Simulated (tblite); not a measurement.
Record of a relaxation.

C₄H₇B₂ClF₂.
SMILES with atom numbers: `[BH2:1][CH2:2][C@H:3]([Cl:4])[C:5](=[CH2:6])[B:7]([F:8])[F:9]` (hydrogens: H10, H11 on B1; H12, H13 on C2; H14 on C3; H15, H16 on C6)

Computed with GFN2-xTB (tblite), gas phase: L-BFGS steps from a force-field or distance-geometry start until the largest atomic force falls under 0.01 eV/Å. 12 of its 61 geometries are shown.

Step 0: E = -779.5703 eV, largest atomic force 3.546 eV/Å
```
atom  x, y, z in Å  |  force x, y, z in eV/Å
B1      1.601    0.181    1.404   -0.293   0.003  -0.002
C2      1.571    0.175   -0.201    0.420   0.290   0.795
C3      0.410   -0.649   -0.754   -0.241  -0.117   0.364
Cl4     0.584   -0.807   -2.537   -0.104   0.027  -0.016
C5     -0.949   -0.026   -0.423   -0.252   0.086   0.040
C6     -1.309    1.164   -0.948    0.033  -0.346   0.363
B7     -1.936   -0.768    0.547   -1.158  -1.092   1.436
F8     -1.555   -2.027    1.153   -1.283   3.045  -1.286
F9     -3.215   -0.196    0.881    3.056  -1.685  -0.609
H10     1.508    1.206    1.994    0.144  -0.380  -0.219
H11     1.659   -0.833    2.004    0.024   0.249  -0.196
H12     2.529   -0.284   -0.529   -0.539   0.269  -0.017
H13     1.536    1.217   -0.553   -0.022  -0.505  -0.266
H14     0.465   -1.679   -0.352   -0.093   0.425  -0.214
H15    -2.264    1.631   -0.709    0.389  -0.257  -0.108
H16    -0.643    1.704   -1.603   -0.082  -0.012  -0.063
```

Step 5: E = -780.1934 eV, largest atomic force 0.240 eV/Å
```
atom  x, y, z in Å  |  force x, y, z in eV/Å
B1      1.581    0.180    1.409   -0.055   0.008   0.014
C2      1.567    0.182   -0.168   -0.036   0.031  -0.020
C3      0.400   -0.637   -0.730    0.096  -0.053  -0.060
Cl4     0.575   -0.799   -2.524   -0.041   0.078   0.058
C5     -0.949   -0.028   -0.415    0.209   0.014  -0.008
C6     -1.297    1.150   -0.933   -0.003   0.217  -0.103
B7     -1.918   -0.767    0.545   -0.029  -0.076   0.098
F8     -1.629   -1.916    1.119    0.014  -0.073   0.026
F9     -3.100   -0.284    0.874    0.011   0.005  -0.015
H10     1.518    1.189    1.988    0.047   0.042   0.072
H11     1.659   -0.825    1.993   -0.023  -0.068   0.000
H12     2.497   -0.271   -0.531   -0.092  -0.024   0.031
H13     1.532    1.191   -0.578   -0.072   0.004  -0.106
H14     0.456   -1.662   -0.360   -0.059  -0.020   0.051
H15    -2.245    1.613   -0.713   -0.011  -0.079   0.033
H16    -0.652    1.694   -1.602    0.046  -0.005  -0.071
```

Step 11: E = -780.2039 eV, largest atomic force 0.078 eV/Å
```
atom  x, y, z in Å  |  force x, y, z in eV/Å
B1      1.570    0.184    1.413    0.017   0.014  -0.024
C2      1.560    0.188   -0.166   -0.022  -0.021  -0.013
C3      0.402   -0.640   -0.728    0.007   0.000   0.003
Cl4     0.568   -0.782   -2.521   -0.006   0.008   0.031
C5     -0.936   -0.018   -0.409    0.034  -0.025  -0.019
C6     -1.285    1.158   -0.939   -0.022   0.003  -0.007
B7     -1.905   -0.768    0.552   -0.006   0.013   0.011
F8     -1.627   -1.926    1.120    0.036   0.017  -0.028
F9     -3.091   -0.287    0.869   -0.004   0.002   0.013
H10     1.532    1.190    2.003    0.027  -0.009   0.027
H11     1.649   -0.832    1.986   -0.051   0.013  -0.024
H12     2.485   -0.276   -0.522    0.008   0.021   0.032
H13     1.514    1.187   -0.602   -0.005  -0.025   0.014
H14     0.445   -1.664   -0.352    0.002   0.010  -0.022
H15    -2.241    1.598   -0.709    0.037   0.032  -0.017
H16    -0.646    1.697   -1.622   -0.053  -0.053   0.023
```

Step 16: E = -780.2066 eV, largest atomic force 0.065 eV/Å
```
atom  x, y, z in Å  |  force x, y, z in eV/Å
B1      1.569    0.190    1.412   -0.025  -0.015   0.035
C2      1.555    0.188   -0.165    0.011   0.020   0.012
C3      0.403   -0.643   -0.729   -0.031   0.012   0.024
Cl4     0.565   -0.774   -2.517    0.018  -0.018  -0.060
C5     -0.932   -0.018   -0.406   -0.040   0.013   0.005
C6     -1.286    1.154   -0.940   -0.006   0.015  -0.015
B7     -1.900   -0.764    0.556    0.010  -0.010  -0.011
F8     -1.612   -1.925    1.111   -0.013  -0.002   0.021
F9     -3.087   -0.288    0.873    0.015  -0.021   0.031
H10     1.550    1.187    2.017    0.039   0.010  -0.021
H11     1.624   -0.831    1.975   -0.039  -0.024   0.017
H12     2.486   -0.272   -0.508    0.020   0.003  -0.008
H13     1.505    1.182   -0.608    0.018   0.037   0.002
H14     0.442   -1.667   -0.355    0.017  -0.018  -0.010
H15    -2.235    1.605   -0.709   -0.021   0.003   0.019
H16    -0.654    1.686   -1.632    0.026  -0.004  -0.040
```

Step 22: E = -780.2135 eV, largest atomic force 0.178 eV/Å
```
atom  x, y, z in Å  |  force x, y, z in eV/Å
B1      1.551    0.189    1.422    0.016  -0.010  -0.035
C2      1.543    0.197   -0.157   -0.010   0.006   0.014
C3      0.398   -0.638   -0.734    0.093  -0.024  -0.150
Cl4     0.572   -0.768   -2.532    0.002   0.035   0.091
C5     -0.939   -0.013   -0.410    0.052  -0.025  -0.010
C6     -1.293    1.153   -0.958    0.021  -0.074   0.021
B7     -1.887   -0.765    0.568    0.004   0.002   0.030
F8     -1.583   -1.928    1.110    0.010  -0.016   0.012
F9     -3.072   -0.304    0.914   -0.002   0.026   0.006
H10     1.634    1.184    2.032    0.025  -0.074  -0.040
H11     1.518   -0.845    1.966   -0.048   0.070   0.028
H12     2.492   -0.252   -0.477   -0.090  -0.015  -0.016
H13     1.502    1.190   -0.607   -0.004   0.001   0.058
H14     0.448   -1.669   -0.377   -0.036   0.055   0.028
H15    -2.225    1.626   -0.705   -0.021  -0.011  -0.043
H16    -0.666    1.648   -1.682   -0.015   0.053   0.005
```

Step 27: E = -780.2243 eV, largest atomic force 0.213 eV/Å
```
atom  x, y, z in Å  |  force x, y, z in eV/Å
B1      1.529    0.182    1.425    0.001  -0.006   0.025
C2      1.521    0.210   -0.147    0.008  -0.049  -0.038
C3      0.403   -0.631   -0.762   -0.098   0.018   0.188
Cl4     0.590   -0.744   -2.543    0.035   0.031  -0.082
C5     -0.936   -0.018   -0.419   -0.033   0.018  -0.025
C6     -1.298    1.138   -0.983   -0.052   0.083  -0.039
B7     -1.859   -0.765    0.593    0.025  -0.001  -0.037
F8     -1.542   -1.935    1.116    0.014   0.031   0.002
F9     -3.040   -0.316    0.970    0.069   0.045  -0.025
H10     1.764    1.149    2.033    0.033  -0.011   0.011
H11     1.350   -0.835    1.971   -0.036   0.030   0.026
H12     2.475   -0.235   -0.447    0.069  -0.013  -0.051
H13     1.497    1.210   -0.580   -0.030  -0.010   0.010
H14     0.447   -1.656   -0.395    0.040  -0.062  -0.019
H15    -2.215    1.638   -0.717   -0.031  -0.088  -0.026
H16    -0.692    1.615   -1.740   -0.014  -0.017   0.079
```

Step 33: E = -780.2451 eV, largest atomic force 0.164 eV/Å
```
atom  x, y, z in Å  |  force x, y, z in eV/Å
B1      1.507    0.165    1.441    0.021  -0.019   0.144
C2      1.506    0.201   -0.127    0.043   0.022   0.008
C3      0.400   -0.622   -0.776    0.034  -0.015  -0.003
Cl4     0.634   -0.684   -2.558    0.010   0.009  -0.074
C5     -0.944   -0.022   -0.448    0.026  -0.017   0.016
C6     -1.330    1.121   -1.022   -0.005  -0.053   0.003
B7     -1.813   -0.764    0.608   -0.039   0.043   0.002
F8     -1.471   -1.927    1.129   -0.040   0.032   0.000
F9     -2.962   -0.289    1.045   -0.023  -0.011   0.030
H10     1.980    1.062    2.028   -0.032  -0.136  -0.016
H11     1.073   -0.769    2.004    0.065   0.149  -0.025
H12     2.469   -0.213   -0.447    0.029   0.018   0.016
H13     1.472    1.217   -0.521    0.017   0.037  -0.056
H14     0.458   -1.656   -0.436   -0.055  -0.063  -0.032
H15    -2.257    1.601   -0.761   -0.017  -0.054  -0.028
H16    -0.728    1.589   -1.785   -0.032   0.058   0.014
```

Step 38: E = -780.2542 eV, largest atomic force 0.100 eV/Å
```
atom  x, y, z in Å  |  force x, y, z in eV/Å
B1      1.511    0.153    1.455    0.011   0.049  -0.086
C2      1.512    0.192   -0.117   -0.011  -0.008  -0.014
C3      0.408   -0.623   -0.785   -0.019   0.000  -0.003
Cl4     0.660   -0.651   -2.570   -0.002   0.001   0.023
C5     -0.941   -0.031   -0.461   -0.013   0.017  -0.014
C6     -1.348    1.102   -1.037   -0.007   0.034  -0.022
B7     -1.804   -0.755    0.611   -0.001  -0.013   0.014
F8     -1.456   -1.912    1.139   -0.057  -0.022   0.025
F9     -2.934   -0.262    1.076   -0.016  -0.007  -0.001
H10     2.071    1.000    2.030    0.033  -0.030   0.039
H11     0.973   -0.706    2.034    0.022   0.002   0.005
H12     2.476   -0.202   -0.460    0.027   0.014   0.070
H13     1.464    1.214   -0.500    0.034  -0.005   0.011
H14     0.449   -1.666   -0.466    0.019   0.005  -0.037
H15    -2.297    1.547   -0.795   -0.010  -0.021   0.027
H16    -0.752    1.609   -1.780   -0.011  -0.016  -0.036
```

Step 44: E = -780.2587 eV, largest atomic force 0.111 eV/Å
```
atom  x, y, z in Å  |  force x, y, z in eV/Å
B1      1.510    0.158    1.453    0.003  -0.022   0.109
C2      1.510    0.194   -0.116    0.011   0.006   0.046
C3      0.409   -0.620   -0.792    0.016   0.029   0.004
Cl4     0.670   -0.632   -2.574   -0.004   0.012  -0.022
C5     -0.943   -0.032   -0.467    0.018  -0.017   0.011
C6     -1.360    1.096   -1.049   -0.014  -0.024   0.001
B7     -1.799   -0.754    0.618   -0.025  -0.001  -0.005
F8     -1.466   -1.914    1.149    0.004   0.003  -0.025
F9     -2.924   -0.255    1.089   -0.014   0.027  -0.018
H10     2.131    0.957    2.039   -0.005  -0.031  -0.039
H11     0.930   -0.672    2.038    0.029   0.039  -0.034
H12     2.485   -0.196   -0.433   -0.019  -0.007  -0.018
H13     1.473    1.218   -0.492    0.013  -0.017  -0.033
H14     0.453   -1.668   -0.489    0.008   0.046   0.006
H15    -2.315    1.527   -0.800    0.036   0.002  -0.005
H16    -0.773    1.601   -1.801   -0.056  -0.043   0.021
```

Step 49: E = -780.2616 eV, largest atomic force 0.038 eV/Å
```
atom  x, y, z in Å  |  force x, y, z in eV/Å
B1      1.513    0.157    1.465    0.000  -0.020  -0.018
C2      1.512    0.196   -0.104    0.005   0.000  -0.029
C3      0.415   -0.609   -0.796   -0.008  -0.003  -0.004
Cl4     0.683   -0.603   -2.580    0.004   0.021   0.032
C5     -0.942   -0.037   -0.470   -0.005   0.004   0.017
C6     -1.379    1.080   -1.059   -0.002  -0.008   0.003
B7     -1.796   -0.752    0.621   -0.001   0.013   0.002
F8     -1.473   -1.915    1.152   -0.008   0.002  -0.023
F9     -2.911   -0.235    1.097   -0.011  -0.006  -0.009
H10     2.201    0.905    2.039    0.005   0.012   0.019
H11     0.878   -0.630    2.046    0.002   0.004   0.026
H12     2.486   -0.196   -0.418    0.009  -0.014  -0.030
H13     1.483    1.219   -0.485    0.016   0.015   0.010
H14     0.462   -1.660   -0.506    0.007  -0.005   0.018
H15    -2.335    1.505   -0.808   -0.008  -0.004   0.011
H16    -0.805    1.585   -1.819   -0.004  -0.012  -0.025
```

Step 55: E = -780.2631 eV, largest atomic force 0.026 eV/Å
```
atom  x, y, z in Å  |  force x, y, z in eV/Å
B1      1.522    0.154    1.467    0.018   0.013   0.000
C2      1.520    0.195   -0.103    0.009  -0.005   0.021
C3      0.417   -0.604   -0.793    0.010   0.005   0.016
Cl4     0.687   -0.583   -2.575   -0.006  -0.006  -0.014
C5     -0.941   -0.035   -0.465    0.007   0.013   0.003
C6     -1.389    1.072   -1.062    0.000   0.007  -0.005
B7     -1.800   -0.748    0.622    0.005  -0.006   0.002
F8     -1.487   -1.917    1.144   -0.008  -0.014   0.004
F9     -2.917   -0.228    1.091   -0.003  -0.010   0.000
H10     2.225    0.886    2.043    0.006   0.009  -0.005
H11     0.869   -0.612    2.058   -0.004  -0.005  -0.016
H12     2.489   -0.202   -0.426   -0.003   0.000  -0.004
H13     1.498    1.221   -0.480   -0.003  -0.014   0.022
H14     0.469   -1.655   -0.506   -0.014  -0.001  -0.001
H15    -2.345    1.492   -0.805   -0.008   0.008  -0.007
H16    -0.826    1.571   -1.834   -0.005   0.006  -0.016
```

Step 60: E = -780.2636 eV, largest atomic force 0.010 eV/Å
```
atom  x, y, z in Å  |  force x, y, z in eV/Å
B1      1.528    0.155    1.469    0.002  -0.005   0.002
C2      1.525    0.193   -0.100   -0.001   0.001  -0.004
C3      0.418   -0.601   -0.790   -0.005   0.001   0.000
Cl4     0.687   -0.580   -2.574   -0.003  -0.005   0.008
C5     -0.940   -0.031   -0.461    0.000   0.006   0.004
C6     -1.391    1.072   -1.064   -0.002  -0.001  -0.002
B7     -1.800   -0.747    0.623   -0.003  -0.002  -0.006
F8     -1.493   -1.921    1.140    0.006   0.001  -0.006
F9     -2.920   -0.231    1.089    0.002  -0.001  -0.001
H10     2.233    0.887    2.043    0.003  -0.004  -0.003
H11     0.869   -0.609    2.056    0.006   0.002   0.005
H12     2.491   -0.205   -0.430    0.003   0.002   0.005
H13     1.502    1.220   -0.472    0.000   0.005  -0.001
H14     0.466   -1.654   -0.505   -0.009   0.003   0.000
H15    -2.348    1.492   -0.806    0.001  -0.003  -0.006
H16    -0.834    1.567   -1.843    0.001  -0.001   0.003
```

Problem. Summarise the path.

Solution. The energy falls by 15.99 kcal/mol from step 0 to step 60; nine tenths of that is first reached at step 6. It falls at every step. The largest force goes from 3.546 to 0.010 eV/Å. Among the bonds B7–F8 changes most, from 1.449 to 1.318 Å; the atoms move by 0.335 Å rms after alignment.

Problem. Follow the three bonds and two angles with the largest change from start to end.

Solution. 
```tsv
step	E above end (kcal/mol)	largest force (eV/Å)	B7–F8 (Å)	B7–F9 (Å)	B1–C2 (Å)	F8–B7–F9 (°)	H12–C2–H13 (°)
0	15.99	3.546	1.449	1.441	1.605	118.8	108.9
3	2.49	0.695	1.323	1.322	1.580	118.5	107.7
5	1.62	0.240	1.317	1.318	1.577	114.1	106.6
8	1.45	0.117	1.318	1.319	1.579	113.7	106.8
10	1.39	0.073	1.319	1.318	1.579	113.9	107.0
13	1.35	0.080	1.318	1.318	1.578	114.3	107.1
16	1.31	0.065	1.318	1.318	1.576	114.5	107.1
18	1.28	0.094	1.318	1.318	1.577	114.4	107.1
21	1.20	0.122	1.318	1.318	1.579	114.1	106.8
23	1.10	0.172	1.319	1.318	1.578	114.0	106.3
26	0.97	0.152	1.319	1.319	1.573	113.9	106.2
29	0.77	0.146	1.319	1.318	1.571	113.7	107.0
31	0.66	0.248	1.318	1.316	1.571	114.0	107.0
34	0.39	0.114	1.319	1.317	1.569	114.5	105.8
37	0.26	0.088	1.319	1.317	1.572	114.5	105.7
39	0.19	0.088	1.318	1.318	1.573	114.3	105.0
42	0.15	0.074	1.319	1.318	1.570	113.9	105.0
44	0.11	0.111	1.319	1.318	1.569	113.8	105.3
47	0.06	0.070	1.318	1.318	1.569	114.1	105.2
50	0.04	0.044	1.319	1.319	1.569	114.1	104.9
52	0.02	0.030	1.318	1.319	1.569	114.2	104.9
55	0.01	0.026	1.318	1.318	1.570	114.2	104.8
57	0.00	0.026	1.318	1.318	1.570	114.1	104.8
60	0.00	0.010	1.318	1.319	1.569	114.1	104.9
```

The cost below is that of the whole relaxation. On an AMD EPYC with one thread (shared host), this took 1.9 s wall, 1.6 s CPU.
